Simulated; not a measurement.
Reactions of F₂H₄O₂Si₂, SMILES `O[SiH](F)[SiH](O)F`.

Computed with an electronic-structure code on PBE0-D4/def2-TZVP structures; ΔE is electronic, products minus reactants. CBS: MP2 limit from def2 TZ/QZ plus the TZ coupled-cluster correction, frozen cores. This one scheme is used for every species. Functionals use def2-TZVPP. Open shells (•) are unrestricted, without spin–orbit coupling. One conformer a species, not always the lowest.

| reaction | HF/CBS(def2) (kcal/mol) | CCSD/CBS(def2) (kcal/mol) | r2SCAN-D4 (kcal/mol) | CCSD(T)/CBS(def2) (kcal/mol) |
| --- | --- | --- | --- | --- |
| `O[Si@H](F)[Si@H](O)F` → 2 `O[SiH]F`• | 58.0 | 79.9 | 73.3 | 81.0 |
| `O[Si@H](F)[Si@H](O)F` → `O[SiH](O)F` + `F[SiH]` | 33.9 | 37.9 | 44.3 | 38.9 |
| `O[Si@H](F)[Si@H](O)F` → `O[SiH2]F` + `O[Si]F` | 22.4 | 24.9 | 29.6 | 25.3 |
| `O[Si@H](F)[Si@H](O)F` + `NBS` → `O[SiH](F)NBS` + `O[SiH2]F` | -28.1 | -24.7 | -22.4 | -24.3 |
| `O[Si@H](F)[Si@H](O)F` + `O[SiH](O)S` → `O[SiH](O)S[SiH](O)F` + `O[SiH2]F` | -26.3 | -26.8 | -27.1 | -27.4 |
| `O[Si@H](F)[Si@H](O)F` + `CN([SiH3])[SiH2]Cl` → `CN([SiH2]Cl)[SiH](O)F` + `O[SiH](F)[SiH3]` | -9.8 | -10.4 | -10.9 | -10.4 |
| `O[Si@H](F)[Si@H](O)F` + NH₃ → `N[SiH](O)F` + `O[SiH2]F` | -30.5 | -26.1 | -24.0 | -25.3 |
| `O[Si@H](F)[Si@H](O)F` + `N[Si](O)(F)F` → `O[SiH](F)N[Si](O)(F)F` + `O[SiH2]F` | -31.1 | -28.1 | -26.4 | -27.7 |
| `O[Si@H](F)[Si@H](O)F` + H₂ → `O[SiH](F)[SiH2]F` + H₂O | 18.7 | 19.6 | 22.1 | 20.3 |
| `O[Si@H](F)[Si@H](O)F` + `Cl[SiH2]Cl` → `O[SiH](F)[SiH](Cl)Cl` + `O[SiH2]F` | -3.3 | -4.0 | -4.0 | -4.2 |

Largest T1 diagnostic: 0.015, for `F[SiH]`.

Wall-clock times of runs on species here (2 to 14 atoms): PBE0-D4/def2-TZVPP single point (22 runs), 0.05 to 6.5 s each on 2 to 4 threads, plus one NVIDIA H100 GPU for 3 of the runs; PBE0-D4/def2-TZVP vibrational analysis (18 runs), 0.15 s to 5 min each on 2 to 4 threads. They ran on various AMD EPYC and Arm Neoverse processors (where recorded). Some hosts and some GPUs were shared, and the program was a development build.
